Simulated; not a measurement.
## Ligand exchange: C3H4Cl2Si + KCl → C2HCl3Si + CH3K

Gas-phase species: C3H4Cl2Si `C#C[Si](C)(Cl)Cl`, singlet; KCl, singlet; C2HCl3Si `C#C[Si](Cl)(Cl)Cl`, singlet; CH3K `[CH3][K]`, singlet. The partners trade CH3 for Cl: Si–CH3 and K–Cl bonds give way to Si–Cl and K–CH3.

Shapes, held fixed at every level: PBE0-D4/def2-TZVP. Programs: an electronic-structure code. The zero-point and thermal change to 298 K, harmonic and unscaled (PBE0-D4/def2-TZVP), is -8.9 kJ/mol.

(1) Estimate ΔH(298 K) of this reaction.

Results:

(1) The highest level, CCSD(T)/def2-TZVPP, gives ΔH(298 K) = +221.1 kJ/mol; the levels span +203.5 to +236.9. The column of differences is taken from that level and isn't an error. No measured value is set beside it here. Outer-core shells of K are correlated, in sets that cover them unevenly. Sets without diffuse functions underbind ionic bonds of s-block metals. Core time is wall time times threads, on shared x86 and Arm servers, and rough.

```
               level                   kind  ΔH(298 K) (kJ/mol)  less CCSD(T)/def2-TZVPP core time (sum over the molecules)
   PBE-D4/def2-TZVPP                    GGA              +203.5                    -17.6                               28 s
r2SCAN-D4/def2-TZVPP               meta-GGA              +228.5                     +7.4                               54 s
 BHLYP-D4/def2-TZVPP          global hybrid              +236.9                    +15.8                               45 s
  PBE0-D4/def2-TZVPP          global hybrid              +223.2                     +2.1                               41 s
   B2PLYP/def2-TZVPP          double hybrid              +221.1                      0.0                               62 s
     CCSD/def2-TZVPP  coupled cluster or CI              +228.1                     +7.0                                  –
  CCSD(T)/def2-TZVPP  coupled cluster or CI              +221.1                      0.0                                  –
```

Run times: 28 timed runs behind this (inputs of 2 to 10 atoms) needed 0.76 s to 3.5 min of wall time each (median 3.2 s), on 2 to 4 threads of AMD EPYC 7R13 or Arm Neoverse V2 (where recorded). Among them: PBE-D4/def2-TZVPP single point (4 runs), 0.76 to 3.6 s each; BHLYP-D4/def2-TZVPP single point (4 runs), 0.81 to 7 s each; r2SCAN-D4/def2-TZVPP single point (4 runs), 1.6 to 7 s each; PBE0-D4/def2-TZVP vibrational analysis (4 runs), 13 s to 3.4 min each. The times give a sense of scale, and aren't a controlled comparison. Some hosts were shared, and the program was a development build.
